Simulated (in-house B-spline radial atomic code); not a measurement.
**Es⁺: [Kr] (4d3/2)3 (4d5/2)6 4f14 5s2 5p6 5d10 5f11 6s2 6p6 7s2 (with a hole in an inner shell)**

Computed with a B-spline radial code for spherical atoms: Dirac-Kohn-Sham LDA VWN5, spherical fractional occupations, Fermi nucleus of rms radius 5.85048 fm.

Z_r = [3n² - l(l+1)]/(2<r>); Z_e = n√(-2ε); the last column is Slater's effective charge. Values are occupation-weighted means over j. An effective charge above Z reflects the relativistic contraction of the inner shells.

| shell | electrons | ε (eV) | <r> (bohr) | Z_r | Z_e | Slater |
| --- | --- | --- | --- | --- | --- | --- |
| 1s | 2 | -138540 | 0.01221 | 122.83 | 100.91 | 98.70 |
| 2s | 2 | -26667 | 0.05034 | 119.18 | 88.54 | 94.85 |
| 2p | 6 | -22133 | 0.04774 | 104.73 | 80.67 | 94.85 |
| 3s | 2 | -6916 | 0.1315 | 102.63 | 67.64 | 87.75 |
| 3p | 6 | -5654.8 | 0.1363 | 91.73 | 61.16 | 87.75 |
| 3d | 10 | -4445.9 | 0.1261 | 83.24 | 54.23 | 77.85 |
| 4s | 2 | -1858.6 | 0.2835 | 84.66 | 46.75 | 71.25 |
| 4p | 6 | -1439.3 | 0.3057 | 75.23 | 41.14 | 71.25 |
| 4d | 9 | -988.2 | 0.3193 | 65.78 | 34.09 | 60.20 |
| 4f | 14 | -573.7 | 0.3082 | 58.40 | 25.97 | 49.45 |
| 5s | 2 | -437.96 | 0.5739 | 65.34 | 28.37 | 42.20 |
| 5p | 6 | -299.82 | 0.644 | 56.68 | 23.47 | 42.20 |
| 5d | 10 | -148.3 | 0.7482 | 46.11 | 16.51 | 28.85 |
| 6s | 2 | -70.409 | 1.259 | 42.90 | 13.65 | 12.90 |
| 6p | 6 | -37.571 | 1.57 | 33.75 | 9.97 | 12.90 |
| 5f | 11 | -18.457 | 1.073 | 29.35 | 5.82 | 18.50 |
| 7s | 2 | -11.188 | 3.312 | 22.19 | 6.35 | 3.85 |

The least bound orbital is 7s1/2 at -11.19 eV, and it is also the most diffuse (<r> = 3.312 bohr). The part-filled 4d shell lies below the filled 7s shell in orbital energy.

For the 1s electron the small component carries 15.1 % of the norm, the zero-frequency Breit interaction raises the level by 662.9 eV, self-energy by 475 eV, and vacuum polarisation lowers it by 132.8 eV.

Timing: the calculation behind this took 2.5 s on one thread (processor not recorded).
